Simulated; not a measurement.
Relaxation of Si(Me)3Cl (intended: SMILES C[Si](C)(C)Cl; torsions set: C1-Si2-C3-H9 = 0 deg, C1-Si2-C4-H12 = -60 deg). Method: B3LYP (VWN5)/def2-TZVP, restricted.

Input:
```yaml
crystal:
  periodic: [false, false, false]
  atoms:
    - { symbol: C, position_ang: [-0.7404, 1.6106, -0.3858] }
    - { symbol: Si, position_ang: [0.1567, 0.1239, 0.3961] }
    - { symbol: C, position_ang: [1.6323, -0.4146, -0.682] }
    - { symbol: C, position_ang: [-1.0521, -1.3237, 0.6614] }
    - { symbol: Cl, position_ang: [0.8766, 0.699, 2.2216] }
    - { symbol: H, position_ang: [-1.1534, 1.3549, -1.3565] }
    - { symbol: H, position_ang: [-1.5597, 1.9526, 0.2402] }
    - { symbol: H, position_ang: [-0.0665, 2.451, -0.5262] }
    - { symbol: H, position_ang: [1.726, 0.2092, -1.5663] }
    - { symbol: H, position_ang: [2.5665, -0.3475, -0.1323] }
    - { symbol: H, position_ang: [1.5225, -1.4417, -1.0176] }
    - { symbol: H, position_ang: [-1.8674, -1.0406, 1.3195] }
    - { symbol: H, position_ang: [-0.553, -2.1799, 1.106] }
    - { symbol: H, position_ang: [-1.4881, -1.6533, -0.2779] }
basis:
  gaussian: { orbitals: def2-TZVP }
hamiltonian:
  xc: b3lyp5
magnetization:
  spin_polarized: false
relax:
  f_tol: 0.004
  max_steps: 150
  escape_saddle: false
```

Output:

```
[...]
reference -23658.08549363 eV, -869.4186058647 hartree; 29, 29 occupied and 192, 192 virtual orbitals, 1460 factors
relax step   8: F+E_penalty+E_count = -23658.08518796 eV  Δ(F+E_penalty+E_count) = -9.417e-3 eV  max|allowed force component| = 1.021e-1 eV/Å  Δτ_max = 0.0801 Å  (28 SCF iters, accepted)
these checks for a lower state are left out or cut short: starts, cluster_reference, orbital_swaps, neighbouring_geometries, increment
integrals: 0.17 GiB planned
1460 factors; their error is unknown
mean field: 1.43 GiB planned
mean field -23658.09471556 eV, -869.4189447641 hartree, gradient 1.7e-5 eV, S^2 0.000000; 0 other end points of the search recorded, 0 dependent functions left out
the calculation of the forces begins
reference -23658.09502109 eV, -869.4189559921 hartree; 29, 29 occupied and 192, 192 virtual orbitals, 1460 factors
relax step   9: F+E_penalty+E_count = -23658.09471556 eV  Δ(F+E_penalty+E_count) = -9.528e-3 eV  max|allowed force component| = 1.138e-1 eV/Å  Δτ_max = 0.0979 Å  (27 SCF iters, accepted)
these checks for a lower state are left out or cut short: starts, cluster_reference, orbital_swaps, neighbouring_geometries, increment
integrals: 0.17 GiB planned
1460 factors; their error is unknown
mean field: 1.43 GiB planned
mean field -23658.10178155 eV, -869.4192044347 hartree, gradient 1.6e-5 eV, S^2 0.000000; 0 other end points of the search recorded, 0 dependent functions left out
the calculation of the forces begins
reference -23658.10208788 eV, -869.4192156921 hartree; 29, 29 occupied and 192, 192 virtual orbitals, 1460 factors
relax step  10: F+E_penalty+E_count = -23658.10178155 eV  Δ(F+E_penalty+E_count) = -7.066e-3 eV  max|allowed force component| = 3.212e-1 eV/Å  Δτ_max = 0.1463 Å  (27 SCF iters, accepted)
these checks for a lower state are left out or cut short: starts, cluster_reference, orbital_swaps, neighbouring_geometries, increment
integrals: 0.17 GiB planned
1460 factors; their error is unknown
mean field: 1.43 GiB planned
mean field -23658.11971903 eV, -869.4198636250 hartree, gradient 1.7e-5 eV, S^2 0.000000; 0 other end points of the search recorded, 0 dependent functions left out
the calculation of the forces begins
reference -23658.12002422 eV, -869.4198748402 hartree; 29, 29 occupied and 192, 192 virtual orbitals, 1460 factors
relax step  11: F+E_penalty+E_count = -23658.11971903 eV  Δ(F+E_penalty+E_count) = -1.794e-2 eV  max|allowed force component| = 1.091e-1 eV/Å  Δτ_max = 0.1759 Å  (27 SCF iters, accepted)
these checks for a lower state are left out or cut short: starts, cluster_reference, orbital_swaps, neighbouring_geometries, increment
integrals: 0.17 GiB planned
1460 factors; their error is unknown
mean field: 1.43 GiB planned
mean field -23658.11883656 eV, -869.4198311946 hartree, gradient 1.7e-5 eV, S^2 0.000000; 0 other end points of the search recorded, 0 dependent functions left out
the calculation of the forces begins
reference -23658.11914092 eV, -869.4198423799 hartree; 29, 29 occupied and 192, 192 virtual orbitals, 1460 factors
relax step  12: F+E_penalty+E_count = -23658.11883656 eV  Δ(F+E_penalty+E_count) = +8.825e-4 eV  max|allowed force component| = 3.083e-1 eV/Å  Δτ_max = 0.0867 Å  (29 SCF iters, rejected (line search))
these checks for a lower state are left out or cut short: starts, cluster_reference, orbital_swaps, neighbouring_geometries, increment
integrals: 0.17 GiB planned
1460 factors; their error is unknown
mean field: 1.43 GiB planned
mean field evaluation 96: about -23658.0756 eV, gradient 1.7e0 eV
mean field -23658.12150476 eV, -869.4199292492 hartree, gradient 1.7e-5 eV, S^2 0.000000; 0 other end points of the search recorded, 0 dependent functions left out
the calculation of the forces begins
reference -23658.12180950 eV, -869.4199404484 hartree; 29, 29 occupied and 192, 192 virtual orbitals, 1460 factors
relax step  13: F+E_penalty+E_count = -23658.12150476 eV  Δ(F+E_penalty+E_count) = -1.786e-3 eV  max|allowed force component| = 4.432e-2 eV/Å  Δτ_max = 0.0434 Å  (28 SCF iters, accepted)
these checks for a lower state are left out or cut short: starts, cluster_reference, orbital_swaps, neighbouring_geometries, increment
integrals: 0.17 GiB planned
1460 factors; their error is unknown
mean field: 1.43 GiB planned
mean field -23658.12214347 eV, -869.4199527215 hartree, gradient 1.6e-5 eV, S^2 0.000000; 0 other end points of the search recorded, 0 dependent functions left out
the calculation of the forces begins
reference -23658.12244764 eV, -869.4199638993 hartree; 29, 29 occupied and 192, 192 virtual orbitals, 1460 factors
relax step  14: F+E_penalty+E_count = -23658.12214347 eV  Δ(F+E_penalty+E_count) = -6.387e-4 eV  max|allowed force component| = 1.230e-1 eV/Å  Δτ_max = 0.0976 Å  (28 SCF iters, accepted)
these checks for a lower state are left out or cut short: starts, cluster_reference, orbital_swaps, neighbouring_geometries, increment
integrals: 0.17 GiB planned
1460 factors; their error is unknown
mean field: 1.43 GiB planned
mean field -23658.12305993 eV, -869.4199864007 hartree, gradient 1.7e-5 eV, S^2 0.000000; 0 other end points of the search recorded, 0 dependent functions left out
the calculation of the forces begins
reference -23658.12336400 eV, -869.4199975751 hartree; 29, 29 occupied and 192, 192 virtual orbitals, 1460 factors
relax step  15: F+E_penalty+E_count = -23658.12305993 eV  Δ(F+E_penalty+E_count) = -9.165e-4 eV  max|allowed force component| = 1.733e-2 eV/Å  Δτ_max = 0.0118 Å  (31 SCF iters, accepted)
these checks for a lower state are left out or cut short: starts, cluster_reference, orbital_swaps, neighbouring_geometries, increment
integrals: 0.17 GiB planned
1460 factors; their error is unknown
mean field: 1.43 GiB planned
mean field -23658.12312362 eV, -869.4199887414 hartree, gradient 1.7e-5 eV, S^2 0.000000; 0 other end points of the search recorded, 0 dependent functions left out
the calculation of the forces begins
reference -23658.12342762 eV, -869.4199999132 hartree; 29, 29 occupied and 192, 192 virtual orbitals, 1460 factors
relax step  16: F+E_penalty+E_count = -23658.12312362 eV  Δ(F+E_penalty+E_count) = -6.369e-5 eV  max|allowed force component| = 8.272e-4 eV/Å  Δτ_max = 0.0088 Å  (30 SCF iters, accepted)
these checks for a lower state are left out or cut short: starts, cluster_reference, orbital_swaps, neighbouring_geometries, increment
integrals: 0.17 GiB planned
1460 factors; their error is unknown
mean field: 1.44 GiB planned
mean field evaluation 128: about -23658.1231 eV, gradient 2.7e-3 eV
mean field -23658.12314104 eV, -869.4199893813 hartree, gradient 1.7e-5 eV, S^2 0.000000; 0 other end points of the search recorded, 0 dependent functions left out
the calculation of the forces begins
reference -23658.12344501 eV, -869.4200005519 hartree; 29, 29 occupied and 192, 192 virtual orbitals, 1460 factors
relax step  17: F+E_penalty+E_count = -23658.12314104 eV  Δ(F+E_penalty+E_count) = -1.741e-5 eV  max|allowed force component| = 1.634e-3 eV/Å  Δτ_max = 0.0092 Å  (30 SCF iters, accepted)
integrals: 0.17 GiB planned
1460 factors; their error is unknown
mean field: 1.44 GiB planned
mean field -23658.12314104 eV, -869.4199893813 hartree, gradient 1.7e-5 eV, S^2 0.000000; 1 other end points of the search recorded, 0 dependent functions left out
the calculation of the forces begins
reference -23658.12344501 eV, -869.4200005519 hartree; 29, 29 occupied and 192, 192 virtual orbitals, 1460 factors
Total energy: -23658.12344501 eV, -869.4200005519 hartree
Atom 0 at    -0.800131     1.534441    -0.466132 Å, force     0.000500     0.000635     0.000390 eV/Å
Atom 1 at     0.146481     0.142599     0.351309 Å, force    -0.001634    -0.000888    -0.000460 eV/Å
Atom 2 at     1.607818    -0.394132    -0.686904 Å, force    -0.000413     0.000895     0.001474 eV/Å
Atom 3 at    -0.972721    -1.301069     0.757105 Å, force     0.000115    -0.000341     0.000412 eV/Å
Atom 4 at     0.901843     0.878258     2.164050 Å, force    -0.000042    -0.000127    -0.001474 eV/Å
Atom 5 at    -1.217015     1.204232    -1.422056 Å, force     0.000299    -0.000158     0.000636 eV/Å
Atom 6 at    -1.625826     1.872082     0.163536 Å, force     0.000178     0.000089    -0.000007 eV/Å
Atom 7 at    -0.151578     2.391471    -0.658825 Å, force    -0.000310     0.000257    -0.000270 eV/Å
Atom 8 at     2.279650     0.443743    -0.883768 Å, force     0.001233     0.001053    -0.000441 eV/Å
Atom 9 at     2.182080    -1.175060    -0.184394 Å, force     0.000822    -0.001156     0.000701 eV/Å
Atom 10 at     1.269381    -0.789420    -1.649043 Å, force    -0.000826    -0.000222    -0.000830 eV/Å
Atom 11 at    -1.798496    -0.990320     1.400374 Å, force     0.000224    -0.000128    -0.000202 eV/Å
Atom 12 at    -0.423901    -2.091976     1.272398 Å, force    -0.000314     0.000116     0.000019 eV/Å
Atom 13 at    -1.397583    -1.724950    -0.157451 Å, force     0.000168    -0.000026     0.000053 eV/Å
Dipole moment:    -0.166014    -0.161720    -0.398616 e Å
```

Vibrations at the relaxed geometry, end of the output:

```
Atom 6 at    -1.625826     1.872082     0.163536 Å, force     0.000174     0.000098    -0.000020 eV/Å
Atom 7 at    -0.151579     2.391471    -0.658825 Å, force    -0.000327     0.000286    -0.000313 eV/Å
Atom 8 at     2.279650     0.443743    -0.883768 Å, force     0.001240     0.001062    -0.000433 eV/Å
Atom 9 at     2.182080    -1.175060    -0.184394 Å, force     0.000818    -0.001163     0.000694 eV/Å
Atom 10 at     1.269381    -0.789420    -1.649043 Å, force    -0.000826    -0.000209    -0.000840 eV/Å
Atom 11 at    -1.798496    -0.990320     1.400374 Å, force     0.000230    -0.000127    -0.000201 eV/Å
Atom 12 at    -0.423901    -2.091976     1.272398 Å, force    -0.000317     0.000105     0.000002 eV/Å
Atom 13 at    -1.397583    -1.724949    -0.157451 Å, force     0.000164    -0.000032     0.000047 eV/Å
Dipole moment:    -0.166014    -0.161721    -0.398616 e Å
Vibrations: 146.20 165.22 166.06 174.24 174.27 222.93 236.62 236.71 467.58 627.43 696.17 696.22 696.78 773.20 773.36 872.23 872.37 872.53 1292.23 1292.40 1300.44 1447.56 1454.51 1454.56 1460.79 1460.91 1472.25 3024.48 3024.74 3026.92 3092.02 3092.31 3094.82 3105.35 3106.29 3106.64 cm⁻¹, zero-point energy 3.048732 eV
```

Outcome: the intended bonds are there; minimum. Bonds are judged by distance (1.2 times the sum of covalent radii, 1.32 for bridging hydrogen, 1.5 where pieces are held stiffly; atoms across a flat four-ring of two O, N, S or halogen bridges, and doubly bridged s-block atoms, are not joined).
